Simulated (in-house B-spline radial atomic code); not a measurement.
Inner levels of darmstadtium as electrons are removed. A shift is the extra binding of the orbital against the neutral atom ([Rn] 5f14 6d9 7s1). Computed with a radial B-spline atomic code at the basis-set limit: non-relativistic Hartree-Fock, average of the configuration, point nuclei.

This level leaves out relativity, spin-orbit splitting included, which matters for heavy ions.

| ion | configuration | shift of 3s (eV) | shift of 3d (eV) | shift of 1s (eV) | radius of 3s (bohr) | radius of 3d (bohr) | radius of 1s (bohr) | Σ<r²> (bohr²) | change of density at nucleus (bohr⁻³) |
| --- | --- | --- | --- | --- | --- | --- | --- | --- | --- |
| Ds68+ | [Kr] 4d6 | 3916.2 | 3978.63 | 4118.12 | 0.13774 | 0.11194 | 0.01373 | 1.3683 | 345.45 |
| Ds69+ | [Kr] 4d5 | 4028.56 | 4095.27 | 4250.33 | 0.13762 | 0.11182 | 0.01373 | 1.2907 | 487.22 |
| Ds70+ | [Kr] 4d4 | 4141.67 | 4212.75 | 4383.68 | 0.13749 | 0.11171 | 0.01373 | 1.2144 | 630.76 |
| Ds71+ | [Kr] 4d3 | 4255.54 | 4331.07 | 4518.19 | 0.13736 | 0.11159 | 0.01373 | 1.1393 | 776.08 |
| Ds72+ | [Kr] 4d2 | 4370.15 | 4450.24 | 4653.83 | 0.13723 | 0.11147 | 0.01373 | 1.0653 | 923.15 |
| Ds73+ | [Kr] 4d1 | 4485.51 | 4570.25 | 4790.63 | 0.13709 | 0.11135 | 0.01373 | 0.9925 | 1071.99 |
| Ds74+ | [Ar] 3d10 4s2 4p6 | 4601.61 | 4691.1 | 4928.56 | 0.13696 | 0.11123 | 0.01373 | 0.92084 | 1222.62 |
| Ds75+ | [Ar] 3d10 4s2 4p5 | ? | ? | ? | ? | ? | ? | ? | ? |
| Ds76+ | [Ar] 3d10 4s2 4p4 | 4824.7 | 4923.52 | 5207.12 | 0.13673 | 0.11102 | 0.013729 | 0.76699 | 1537.85 |
| Ds77+ | [Ar] 3d10 4s2 4p3 | 4937.11 | 5040.69 | 5347.86 | 0.13661 | 0.11092 | 0.013729 | 0.69146 | 1697.86 |
| Ds78+ | [Ar] 3d10 4s2 4p2 | 5050.09 | 5158.5 | 5489.57 | 0.1365 | 0.11081 | 0.013729 | 0.61683 | 1859.43 |
| Ds79+ | [Ar] 3d10 4s2 4p1 | 5163.64 | 5276.95 | 5632.25 | 0.13638 | 0.1107 | 0.013728 | 0.54309 | 2022.61 |
| Ds80+ | [Ar] 3d10 4s2 | 5277.77 | 5396.04 | 5775.91 | 0.13626 | 0.11059 | 0.013728 | 0.47023 | 2187.36 |
| Ds81+ | [Ar] 3d10 4s1 | 5387.13 | 5513.03 | 5913.26 | 0.13627 | 0.11049 | 0.013728 | 0.39537 | -2197.39 |
| Ds82+ | [Ar] 3d10 | ? | ? | ? | ? | ? | ? | ? | ? |
| Ds83+ | [Ar] 3d9 | 5679.7 | 5840.32 | 6320.66 | 0.13575 | 0.10988 | 0.013728 | 0.30489 | -6331.64 |
| Ds84+ | [Ar] 3d8 | 5863.46 | 6051.51 | 6592.17 | 0.1353 | 0.10938 | 0.013728 | 0.28876 | -6014.13 |
| Ds85+ | [Ar] 3d7 | 6048.29 | 6264.16 | 6865.96 | 0.13486 | 0.10888 | 0.013728 | 0.27293 | -5693.04 |
| Ds86+ | [Ar] 3d6 | 6234.18 | 6478.27 | 7142.05 | 0.13443 | 0.10839 | 0.013728 | 0.25738 | -5368.3 |
| Ds87+ | [Ar] 3d5 | ? | ? | ? | ? | ? | ? | ? | ? |
| Ds88+ | [Ar] 3d4 | 6609.14 | 6910.88 | 7701.09 | 0.13356 | 0.10742 | 0.013728 | 0.22711 | -4707.95 |
| Ds89+ | [Ar] 3d3 | 6798.2 | 7129.37 | 7984.05 | 0.13313 | 0.10694 | 0.013728 | 0.21239 | -4372.32 |

(1) Fill in the row of Ds75+.

(2) Fill in the row of Ds82+.

(3) Fill in the row of Ds87+.

Answers

(1) shift of 3s (eV): 4712.87; shift of 3d (eV): 4806.99; shift of 1s (eV): 5067.35; radius of 3s (bohr): 0.13684; radius of 3d (bohr): 0.11113; radius of 1s (bohr): 0.01373; Σ<r²> (bohr²): 0.84345; change of density at nucleus (bohr⁻³): 1379.43.

(2) shift of 3s (eV): 5497; shift of 3d (eV): 5630.6; shift of 1s (eV): 6051.46; radius of 3s (bohr): 0.13619; radius of 3d (bohr): 0.11039; radius of 1s (bohr): 0.013728; Σ<r²> (bohr²): 0.32132; change of density at nucleus (bohr⁻³): -6645.48.

(3) shift of 3s (eV): 6421.13; shift of 3d (eV): 6693.84; shift of 1s (eV): 7420.42; radius of 3s (bohr): 0.13399; radius of 3d (bohr): 0.1079; radius of 1s (bohr): 0.013728; Σ<r²> (bohr²): 0.24211; change of density at nucleus (bohr⁻³): -5039.95.

Run times: 23 timed runs behind this took 0.03 to 0.13 s of wall time each (median 0.05 s), on one thread (processor not recorded).
